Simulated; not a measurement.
Reaction (formal hydrolysis of a C–C bond): `C#CCC[SiH3]` + H₂O → `C#CO` + `CC[SiH3]`

Calculated with an electronic-structure code (gas phase, PBE0-D4/def2-TZVP geometries, no zero-point term in ΔE). CCSD(T)/CBS is the MP2 limit (def2-TZVPP, def2-QZVPP) plus CCSD(T) − MP2 in def2-TZVPP, frozen cores. This one scheme is used for every species. DFT in def2-TZVPP. One conformer a species, not always the lowest.

`C#CCC[SiH3]`:

Cartesian coordinates in Å:
```
C -2.919 0.020 -1.201
C -1.855 -0.298 -0.744
C -0.558 -0.648 -0.190
C 0.317 0.578 0.095
Si 1.998 0.144 0.812
H -3.864 0.294 -1.606
H -0.710 -1.223 0.731
H -0.046 -1.322 -0.886
H 0.463 1.149 -0.827
H -0.201 1.247 0.789
H 2.787 1.379 1.066
H 1.837 -0.595 2.094
H 2.754 -0.723 -0.133
```

H₂O:

```xyz
3

O    -0.253    0.282    0.090
H     0.476   -0.041    0.624
H    -0.223   -0.241   -0.714
```

`C#CO`:

Cartesian coordinates in Å:
```
C -0.095 1.081 0.244
C 0.160 -0.067 0.020
O 0.511 -1.300 -0.203
H -0.328 2.099 0.441
H -0.249 -1.813 -0.502
```

`CC[SiH3]`:

Cartesian coordinates in Å:
```
C 0.349 -1.049 0.892
C 0.700 0.021 -0.137
Si -0.791 0.979 -0.754
H 1.237 -1.588 1.231
H -0.346 -1.786 0.481
H -0.126 -0.612 1.775
H 1.197 -0.429 -1.003
H 1.415 0.737 0.282
H -1.472 1.664 0.379
H -1.772 0.057 -1.392
H -0.390 2.006 -1.754
```

CCSD(T)/CBS gives +85.2 kJ/mol.

Problem. Another level gave +66.3 kJ/mol. Which?
A. r2SCAN/def2-TZVPP
B. MP2/def2-TZVPP
C. CCSD/def2-TZVPP
D. PBE/def2-TZVPP

Solution. A. r2SCAN 66.3, CCSD/def2-TZVPP 78.7, PBE 60.8, MP2/def2-TZVPP 86.6 kJ/mol.

Largest T1 diagnostic among the species: 0.013.

From PBE to PBE0 (25 % exact exchange), in def2-TZVPP and without D4, ΔE moves by +4.2 kJ/mol. The D4 term adds +5.2 kJ/mol with B3LYP and +3.1 kJ/mol with PBE0; it sums over pairs of atoms, weighted by their polarisabilities, and B3LYP, whose exchange is more repulsive, gets the larger term. In def2-TZVPP, CCSD(T) changes the Hartree–Fock value by +11.7 kJ/mol (the triples alone add +0.9 kJ/mol) and MP2 changes it by +18.7 kJ/mol.

B3LYP here is the variant with VWN-RPA as its local correlation; programs differ in this.

CCSD(T)/CBS has its own doubt, a few kJ/mol and more with outer-core shells, so smaller differences from it don't rank the levels.

Wall-clock times of runs on species here (3 to 13 atoms): PBE0-D4/def2-TZVPP single point (4 runs), 0.2 to 2.8 s each; PBE0-D4/def2-TZVP relaxation (4 runs), 0.8 to 17 s each; PBE0-D4/def2-TZVP vibrational analysis (3 runs), 0.8 s to 1.7 min each; CCSD(T)/def2-QZVPP single point (2 runs), 1.4 to 33 s each; MP2/def2-QZVPP single point (2 runs), 24 to 26 s each; CCSD(T)/def2-TZVPP single point (4 runs), 0.3 s to 2.8 min each. They ran on 2 to 4 threads of Arm Neoverse V2 (where recorded). Some hosts were shared with other jobs. The program was a development build.
